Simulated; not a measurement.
Reactions of AlGaH4O (`[AlH2][O][GaH2]`).

Gas-phase electronic energies from the program, PBE0-D4/def2-TZVP geometries. CCSD(T)/CBS adds triple-zeta CCSD(T) − MP2 to the extrapolated MP2 energy (def2 sets, frozen cores). This one scheme is used for every species, atoms too. DFT in def2-TZVPP. No spin–orbit coupling; open shells (•) take unrestricted orbitals. Spin–orbit coupling would lower the free atoms: a little for Al, O; clearly for Ga. For Ga outer-core shells are correlated without core-valence functions, so the limit isn't a true one: a few kJ/mol of doubt a bond, and 10 to 20 or more in all where bonds break to atoms. Scalar relativity is left out up to krypton. Each species was taken in one conformer, which may not be the lowest.

```csv
reaction,ωB97X-V (kJ/mol),PBE0-D4 (kJ/mol),CCSD(T)/CBS(def2) (kJ/mol)
`[AlH2][O][GaH2]` + `[SiH3]N[SiH3]` → `[SiH3][N]([SiH3])[GaH2]` + `[OH][AlH2]`,22,15,12
`[AlH2][O][GaH2]` + `C[S][ZnH]` → `[ZnH][S][GaH2]` + `C[O][AlH2]`,1,-6,0
`[AlH2][O][GaH2]` + CH₃NH₂ → `C[NH][AlH2]` + `[OH][GaH2]`,55,51,54
`[AlH2][O][GaH2]` + `C[SiH](C)NP` → `C[SiH](C)[NH][GaH2]` + `[AlH2][O]P`,15,14,9
`[AlH2][O][GaH2]` + `C#CC` → `C#[C][GaH2]` + `C[O][AlH2]`,122,123,122
`[AlH2][O][GaH2]` + `[F][GaH2]` → `[F][GaH][GaH2]` + `[OH][AlH2]`,45,30,39
`[AlH2][O][GaH2]` → Al• + Ga• + 4 H• + O•,1983,1914,1984
`[AlH2][O][GaH2]` + `N[SiH2]F` → `F[SiH2][NH][AlH2]` + `[OH][GaH2]`,49,45,47
```

Largest T1 diagnostic: 0.018, for Al•.

Wall times of runs on species here (4 to 15 atoms): PBE0-D4/def2-TZVPP single point (19 runs), 0.7 to 12 s each on 2 to 4 threads, plus one NVIDIA H100 GPU for 2 of the runs; PBE0-D4/def2-TZVP vibrational analysis (18 runs), 21 s to 4.5 min each on 2 to 4 threads, plus one NVIDIA H100 GPU for one of the runs. They ran on various AMD EPYC, Arm Neoverse and Intel Xeon processors (where recorded). Some hosts and some GPUs were shared with other jobs. The program was a development build.
